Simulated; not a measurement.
Reactions of CH5NSn (`[CH3][Sn][NH2]`).

Program: an electronic-structure code. Geometries: PBE0-D4/def2-TZVP. ΔE: electronic, gas phase. CCSD(T)/CBS is the MP2 limit (def2-TZVPP, def2-QZVPP) plus CCSD(T) − MP2 in def2-TZVPP, frozen cores. This one scheme is used for every species. DFT in def2-TZVPP. def2 core potentials past Kr. For Br, Sc, Sn outer-core shells are correlated without core-valence functions, which leaves a few kJ/mol of doubt a bond. Scalar relativity is left out up to krypton. One conformer a species, not always the lowest.

```tsv
reaction	CCSD(T)/CBS(def2) (kcal/mol)
`[CH3][Sn][NH2]` + `NN([SiH3])[SiH3]` → `[NH2][Sn][N]([SiH3])[SiH3]` + CH₃NH₂	-44.7
`[CH3][Sn][NH2]` + `NB(Br)O[SiH3]` → `[NH2][Sn][Br]` + `CB(N)O[SiH3]`	-24.1
`[CH3][Sn][NH2]` + CH₃OH → `C[O][Sn][NH2]` + CH₄	-23.7
`[CH3][Sn][NH2]` + `CB(F)[SiH3]` → `[NH2][Sn][F]` + `CB(C)[SiH3]`	0.1
`[CH3][Sn][NH2]` + `[SiH3][O][Sc]([Cl])[O][SiH3]` → `[NH2][Sn][O][SiH3]` + `[CH3][Sc]([Cl])[O][SiH3]`	?
`[CH3][Sn][NH2]` + `FB(S)Cl` → `[CH3][Sn][SH]` + `NB(F)Cl`	-27.7
`[CH3][Sn][NH2]` + `C=N[SiH](O)Br` → `[CH3][Sn][Br]` + `C=N[SiH](N)O`	?
```

Question: Fill in the missing values. (An estimate is asked.)

Answer: The calculation gave: `[CH3][Sn][NH2]` + `[SiH3][O][Sc]([Cl])[O][SiH3]` → `[NH2][Sn][O][SiH3]` + `[CH3][Sc]([Cl])[O][SiH3]`: +24.8 kcal/mol; `[CH3][Sn][NH2]` + `C=N[SiH](O)Br` → `[CH3][Sn][Br]` + `C=N[SiH](N)O`: -16.5 kcal/mol.

Largest T1 diagnostic: 0.017, for `[NH2][Sn][F]`.

Wall-clock times of runs on species here: PBE0-D4/def2-TZVP vibrational analysis (20 runs), 1.7 s to 4.3 min each. They ran on 2 to 4 threads of various AMD EPYC, Arm Neoverse and Intel Xeon processors (where recorded), plus one NVIDIA H100 GPU for 2 of the runs. Some shared hosts and GPUs; development build.
